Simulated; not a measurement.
Results of a calculation; reference values are marked as such.
Fr II, 86 electrons, occupied as [Hg] 6p5.75 5f0.25 (fractional occupations, a model configuration). Code: a radial shooting solver on a logarithmic mesh with Libxc functionals. Model: scalar-relativistic Kohn-Sham, exchange-only LDA, spin-unpolarised, spherical densities, finite nucleus; Fermi nuclear charge, rms radius 5.6951 fm. Some entries of the table are withheld. Estimate them.

| orbital | occ. | eigenvalue (eV) | <1/r> (bohr^-1) | r(max) (bohr) |
|---|---|---|---|---|
| 1s | 2 | -101236.1 | 111.2 | 0.008963 |
| 2s | 2 | -18527.61 | 26.19 | (1) |
| 2p | 6 | (2) | (3) | 0.04427 |
| 3s | 2 | -4574.040 | 9.689 | 0.1484 |
| 3p | 6 | -3770.291 | 8.635 | 0.1498 |
| 3d | 10 | -3009.157 | 8.063 | 0.1221 |
| 4s | 2 | -1109.774 | 4.206 | 0.3318 |
| 4p | 6 | -846.5190 | (4) | 0.3521 |
| 4d | 10 | -560.5570 | 3.379 | 0.3562 |
| 4f | 14 | -249.9093 | 3.019 | 0.3138 |
| 5s | 2 | -227.2576 | 1.844 | 0.7035 |
| 5p | 6 | -149.2002 | 1.591 | 0.7823 |
| 5d | 10 | -63.3813 | 1.272 | 0.9080 |
| 6s | 2 | -34.3703 | 0.7412 | 1.575 |
| 6p | 5.75 | -17.9191 | 0.5740 | 1.927 |
| 7s | 0 | -6.2362 | 0.2696 | 4.066 |
| 6d | 0 | -4.3846 | 0.3044 | 3.225 |
| 5f | 0.25 | -1.4452 | 0.09895 | 11.17 |

Answer. 
(1) 2s r(max) (bohr): 0.05257
(2) 2p eigenvalue (eV): -15677.07
(3) 2p <1/r> (bohr^-1): 22.50
(4) 4p <1/r> (bohr^-1): 3.746

Cost: the run behind this took 0.17 s of wall time on one thread of Arm Neoverse V2. The host was shared with other jobs.
